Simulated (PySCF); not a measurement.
Compound: C5H9F3Ge.
SMILES with atom numbers: `[CH3:1][C:2]1([C:3]([F:4])([F:5])[F:6])[CH2:7][GeH2:8][CH2:9]1` (hydrogens: H10, H11, H12 on C1; H13, H14 on C7; H15, H16 on Ge8; H17, H18 on C9)

Structure used (PBE0-D3(BJ)/def2-SVP), in Å, numbered top down from 1:
```
atom  x, y, z in Å
C1    -1.3143    0.5608    1.1684
C2    -0.3355    0.0098    0.1388
C3    -1.0708   -0.9734   -0.7587
F4    -1.5772   -2.0000   -0.0667
F5    -0.2609   -1.4950   -1.6939
F6    -2.0876   -0.3926   -1.4043
C7     0.3343    1.1046   -0.7500
Ge8    2.0740    0.1836   -0.5674
C9     0.9068   -0.7028    0.7593
H10   -2.1479    1.0871    0.6802
H11   -0.7949    1.2733    1.8254
H12   -1.7276   -0.2451    1.7931
H13   -0.1208    1.2519   -1.7386
H14    0.3431    2.0732   -0.2289
H15    2.5518   -0.6575   -1.7598
H16    3.2401    1.0205   -0.0054
H17    0.8445   -1.7982    0.8098
H18    1.1048   -0.3232    1.7726
```

The closed-shell ground state was solved at several levels (PySCF, density fitting, gas phase). Relativistic effects, spin–orbit coupling among them, are left out although an element past zinc is present.

| level | basis functions | total energy (Eh) | HOMO (eV) | LUMO (eV) | gap (eV) | dipole (D) |
| --- | --- | --- | --- | --- | --- | --- |
| PBE0/pcSseg-1 | 222 | -2571.4362 | -8.18 | 0.46 | 8.64 | 2.16 |
| PBE/pcSseg-1 | 222 | -2571.3675 | -6.94 | -0.36 | 6.58 | 1.94 |

Problem. Estimate the row for B3LYP/def2-SVPD, a basis of 279 functions; the other rows only guide the guess.

Solution. Total energy -2571.9165 Eh, HOMO -7.94 eV, LUMO -0.11 eV, gap 7.83 eV, dipole 2.24 D.

Problem. Over all these levels, which gives the widest orbital gap and which the narrowest?

Solution. PBE0/pcSseg-1 (global hybrid, 25 % exact exchange) has the widest, 8.64 eV, and PBE/pcSseg-1 (GGA) the narrowest, 6.58 eV. The two share the basis. From the narrowest to the widest the HOMO moves by -1.24 eV and the LUMO by +0.82 eV.

Problem. How far do the dipole and the HOMO energy spread over the levels?

Solution. The dipole runs from 1.94 to 2.24 D (mean 2.11 D) and the HOMO from -8.18 to -6.94 eV.

One conformer stands for the species.

Wall time of the runs with 18 atoms in the input: PBE0/pcSseg-1 NMR shielding, 46 s; PBE/pcSseg-1 NMR shielding, 60 s; TDDFT B3LYP/def2-SVPD, 6.7 min. They ran on one thread of Arm Neoverse V1. The times give a sense of scale, and aren't a controlled comparison. The hosts were shared with other jobs, which can slow a run.
